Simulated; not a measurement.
Values are calculated unless marked as measured or tabulated.
All-electron atom: the dysprosium ion Dy2+ in [Xe] 4f9 6p1 (not the ground configuration). Code: a radial shooting solver on a logarithmic mesh with Libxc functionals. Model: scalar-relativistic Kohn-Sham, Wu-Cohen GGA, spin-polarised, spherical densities, point nucleus; open shells are filled with parallel spins first (spin-orbit coupling, left out, can overturn this in heavy ions).

Unscreened Slater integrals over Kohn-Sham orbitals (hartree). They are taken over the spin-up orbitals.

| integral | value |
|---|---|
| F0(6p,6p) | 0.23079 |
| F2(6p,6p) | 0.12824 |
| F0(6p,4f) | 0.30225 |
| F2(6p,4f) | 0.039199 |
| G2(6p,4f) | 0.010493 |
| G4(6p,4f) | 0.0094910 |
| F0(6p,5p) | 0.28865 |
| F2(6p,5p) | 0.071410 |
| G0(6p,5p) | 0.013928 |
| G2(6p,5p) | 0.018846 |
| F0(6p,5s) | 0.29289 |
| G1(6p,5s) | 0.022754 |
| F0(4f,4f) | 1.1660 |
| F2(4f,4f) | 0.54894 |
| F4(4f,4f) | 0.34335 |
| F6(4f,4f) | 0.24671 |
| F0(4f,5p) | 0.73250 |
| F2(4f,5p) | 0.25138 |
| G2(4f,5p) | 0.13015 |
| G4(4f,5p) | 0.10062 |
| F0(4f,5s) | 0.82280 |
| G3(4f,5s) | 0.15325 |
| F0(5p,5p) | 0.60998 |
| F2(5p,5p) | 0.32897 |
| F0(5p,5s) | 0.65243 |
| G1(5p,5s) | 0.43610 |
| F0(5s,5s) | 0.70795 |

Derived for the open shells (J is the average intra-shell exchange parameter used in DFT+U). 4f: F4/F2 = 0.625, F6/F2 = 0.449, J = (286 F2 + 195 F4 + 250 F6)/6435 = 0.04439 hartree. 6p: J = F2/5 = 0.02565 hartree.

Time and hardware: the run behind this took 0.39 s on one thread of Arm Neoverse N1. The host was shared with other jobs, which can slow a run.
